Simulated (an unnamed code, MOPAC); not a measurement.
System: CH3Se (charge 0, doublet). SMILES: [Se]C
Geometry from a B3LYP-D3(BJ)/def2-TZVP (unnamed code) optimisation:
```
C
H 1 1.0870
H 1 1.0870 2 111.39
H 1 1.0918 2 108.97 3 -120.24
Se 1 1.9534 2 110.54 4 -116.45
```
Charge 0, spin multiplicity 2.

Wanted: vertical ionisation energy to the triplet, in eV. Conventions: no dispersion term unless named; open shells spin-unrestricted; spin-orbit terms left out; six Cartesian d functions in 6-31G* and its kin unless marked 5d; each state is the SCF solution reached for its charge and spin; non-relativistic. First-principles rows: single points at B3LYP-D3(BJ) geometries (unnamed code). Semi-empirical rows: differences of heats of formation at the shared geometry for vertical values.

```json
[
 {"species": "charge 1, triplet", "coefficient": "+1", "E at HF/6-31G* (unnamed code), Eh": "-2438.85403", "E at PBE0/def2-TZVPD (unnamed code), Eh": "-2440.78756", "heat of formation at PM3 (MOPAC), kcal/mol": "216.39"},
 {"species": "charge 0, doublet", "coefficient": "-1", "E at HF/6-31G* (unnamed code), Eh": "-2439.13906", "E at PBE0/def2-TZVPD (unnamed code), Eh": "-2441.11021", "heat of formation at PM3 (MOPAC), kcal/mol": "19.10"}
]
```

 1 Eh = 27.2114 eV and 1 eV = 23.0605 kcal/mol.

Problem. Compute it at each level from the table.

Solution. 
- HF/6-31G*: the sum of coefficient times E is 0.28503 Eh, or 7.756 eV. Result: 7.76 eV.
- PBE0/def2-TZVPD: the sum of coefficient times E is 0.32265 Eh, or 8.780 eV. Result: 8.78 eV.
- PM3: the sum of coefficient times heat of formation is 197.29 kcal/mol, or 8.56 eV.
